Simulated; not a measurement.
Reactions of CH6ClGeN, SMILES `[CH3][GeH]([NH2])[Cl]`.

Program: an electronic-structure code. Geometries: PBE0-D4/def2-TZVP. ΔE: electronic, gas phase. CCSD(T)/CBS adds triple-zeta CCSD(T) − MP2 to the extrapolated MP2 energy (def2 sets, frozen cores). This one scheme is used for every species. DFT in def2-TZVPP. Triplets are unrestricted, without spin–orbit coupling. Elements past krypton have def2 core potentials. For Ge, Sn outer-core shells are correlated without core-valence functions, which leaves a few kJ/mol of doubt a bond. Scalar relativity is left out up to krypton. Each species was taken in one conformer, which may not be the lowest.

| reaction | CCSD(T)/CBS(def2) (eV) |
| --- | --- |
| `[CH3][GeH]([NH2])[Cl]` → `CCl` + `[NH2][GeH]` | 2.47 |
| `[CH3][GeH]([NH2])[Cl]` → `[NH2][GeH2][CH2]Cl` | 1.78 |
| `[CH3][GeH]([NH2])[Cl]` + H₂S → `[CH3][GeH]([SH])[Cl]` + NH₃ | ? |
| `[CH3][GeH]([NH2])[Cl]` → HCl + `[CH3][Ge][NH2]` | 1.83 |
| `[CH3][GeH]([NH2])[Cl]` → `[CH2]` (triplet) + `[NH2][GeH2][Cl]` | 4.98 |
| `[CH3][GeH]([NH2])[Cl]` + `SB(S)Cl` → `[CH3][GeH]([NH2])[SH]` + `SB(Cl)Cl` | ? |
| `[CH3][GeH]([NH2])[Cl]` + ethylene → `C=[CH][GeH]([NH2])[Cl]` + CH₄ | -0.06 |
| `[CH3][GeH]([NH2])[Cl]` + `B[CH2][SnH3]` → `B[CH2][SnH2][CH3]` + `[NH2][GeH2][Cl]` | 0.11 |

**Question.** Fill in the missing values. (Best estimate.)

**Answer.** The calculation gave: `[CH3][GeH]([NH2])[Cl]` + H₂S → `[CH3][GeH]([SH])[Cl]` + NH₃: -0.35 eV; `[CH3][GeH]([NH2])[Cl]` + `SB(S)Cl` → `[CH3][GeH]([NH2])[SH]` + `SB(Cl)Cl`: +0.32 eV.

Largest T1 diagnostic: 0.015, for `[NH2][GeH]`.

Wall-clock times of runs on species here (2 to 13 atoms): PBE0-D4/def2-TZVPP single point (19 runs), 0.2 to 4.9 s each on 2 to 4 threads; PBE0-D4/def2-TZVP vibrational analysis (15 runs), 1.5 s to 2.5 min each on 2 to 4 threads, plus one NVIDIA H100 GPU for one of the runs. They ran on various AMD EPYC and Arm Neoverse processors (where recorded). Some hosts and some GPUs were shared, and the program was a development build.
